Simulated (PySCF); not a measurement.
Isomers of C10H12, from PBE0-D3(BJ)/def2-SVP geometry optimisation, gas phase in PySCF 2.14.0. One conformer each, no zero-point energy, no frequencies.

**Question.** Which isomer lies lower at this level?
A. `[CH2:1]=[CH:2][c:3]1[cH:4][cH:5][cH:6][cH:7][c:8]1[CH2:9][CH3:10]` with C1–C2–C3–C4 -27°, C7–C8–C9–C10 102° (o-ethylstyrene): A = 1614, B = 1350, C = 786.5 MHz, dipole 0.38 D
B. `[CH3:1][C:2]([CH3:3])=[CH:4][c:5]1[cH:6][cH:7][cH:8][cH:9][cH:10]1` with C2–C4–C5–C6 -143° ((2-methylpropenyl)benzene): A = 3377, B = 746.0, C = 641.4 MHz, dipole 0.73 D

**Answer.** B. That is `CC(C)=Cc1ccccc1` ((2-methylpropenyl)benzene), 3.4 kcal/mol below the other.

| SMILES | mapped SMILES | E (Eh) | relative (kcal/mol) | relative (kJ/mol) | dipole (D) |
| --- | --- | --- | --- | --- | --- |
| CC(C)=Cc1ccccc1 | [CH3:1][C:2]([CH3:3])=[CH:4][c:5]1[cH:6][cH:7][cH:8][cH:9][cH:10]1 | -387.55384 | 0.0 | 0.0 | 0.73 |
| C=Cc1ccccc1CC | [CH2:1]=[CH:2][c:3]1[cH:4][cH:5][cH:6][cH:7][c:8]1[CH2:9][CH3:10] | -387.54838 | 3.4 | 14.3 | 0.38 |

Run times: of two timed runs behind this (PBE0-D3(BJ)/def2-SVP geometry optimisation; inputs of 22 atoms), the shorter took 7.3 min of wall time and the longer 7.5 min, on one thread (processor not recorded).
